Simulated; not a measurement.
Reaction (ligand exchange at a Ga–C bond): `B[CH2][GaH][CH3]` + CH₃NH₂ → `C[NH][GaH][CH3]` + `BC`

Program: an electronic-structure code. Geometries: PBE0-D4/def2-TZVP. ΔE: electronic, gas phase. CBS: MP2 limit from def2 TZ/QZ plus the TZ coupled-cluster correction, frozen cores. This one scheme is used for every species. Functionals use def2-TZVPP. For Ga outer-core shells are correlated without core-valence functions, which leaves a few kJ/mol of doubt a bond. Scalar relativity is left out up to krypton. One conformer a species, not always the lowest.

**Question.** Is it downhill or uphill in electronic energy at CCSD(T)/CBS, and by how much? (An estimate is asked.)

**Answer.** Computed: Downhill: ΔE = -7.0 kcal/mol.

**Question.** What do these levels give: r2SCAN-D4, PBE0-D4, ωB97X-V, r2SCAN, PBE0, MP2/def2-TZVPP? (Best estimate.)

**Answer.** Computed: r2SCAN-D4 -6.9, PBE0-D4 -5.7, ωB97X-V -7.5, r2SCAN -6.9, PBE0 -5.7, MP2/def2-TZVPP -6.8 kcal/mol.

Largest T1 diagnostic among the species: 0.013.

In def2-TZVPP, CCSD(T) changes the Hartree–Fock value by +2.0 kcal/mol (the triples alone add +0.3 kcal/mol) and MP2 changes it by +2.1 kcal/mol.

Wall-clock times of runs on species here (7 to 12 atoms): PBE0-D4/def2-TZVPP single point (4 runs), 1.1 to 3 s each; CCSD(T)/def2-TZVPP single point (4 runs), 7 s to 2.6 min each. They ran on 2 to 4 threads of AMD EPYC 7B13 or Arm Neoverse V1 (where recorded). Some hosts were shared, so the times are rough. The program was a development build.
